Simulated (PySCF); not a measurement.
Start geometry of 3-fluoropyridine, `Fc1cccnc1` from GFN2-xTB (Å):
```
atom  x, y, z in Å
F1     2.5695    0.2483    0.0212
C2     1.2394    0.0430    0.0061
C3     0.3753    1.1245    0.0327
C4    -0.9829    0.8531    0.0155
C5    -1.3941   -0.4719   -0.0247
N6    -0.5566   -1.4942   -0.0494
C7     0.7402   -1.2504   -0.0351
H8     0.7610    2.1321    0.0665
H9    -1.7044    1.6546    0.0338
H10   -2.4438   -0.7314   -0.0368
H11    1.4019   -2.1051   -0.0558
```

Task: What comes out of this run: PBE0-D3(BJ)/def2-SVP geometry optimisation, gas phase (PySCF)?

Result: 
```
atom  x, y, z in Å
F1     2.3828    0.1807    0.0156
C2     1.0679   -0.0094    0.0051
C3     0.2036    1.0757    0.0324
C4    -1.1623    0.8066    0.0193
C5    -1.5841   -0.5228   -0.0201
N6    -0.7434   -1.5537   -0.0460
C7     0.5607   -1.3066   -0.0338
H8     0.6020    2.0919    0.0629
H9    -1.8913    1.6195    0.0395
H10   -2.6530   -0.7623   -0.0311
H11    1.2531   -2.1558   -0.0553
```

The energy falls by 3.1 kJ/mol over 5 energy and gradient evaluations, the largest force component goes from 0.0172 to 2.7e-04 Eh/bohr, and the atoms move by 0.018 Å rms after alignment. The bond that changes most is F1–C2 (aryl fluorine to aromatic C–F carbon), which shortens by 0.017 Å. Bonds longer at the end by more than 0.005 Å: 9 of 11; shorter: 1. Rotational constants go from 5913, 2649, 1829 to 5868, 2645, 1823 MHz. The orientation of the end geometry is arbitrary; only internal coordinates are fixed.

The run used 118 basis functions and 37 SCF cycles in all. The run took 44 s of wall time on Intel Xeon Platinum 8259CL at 2.50 GHz, one thread, shared host, and the process peaked at 0.62 GiB of memory.

Whether it is a minimum is left open (no frequencies).
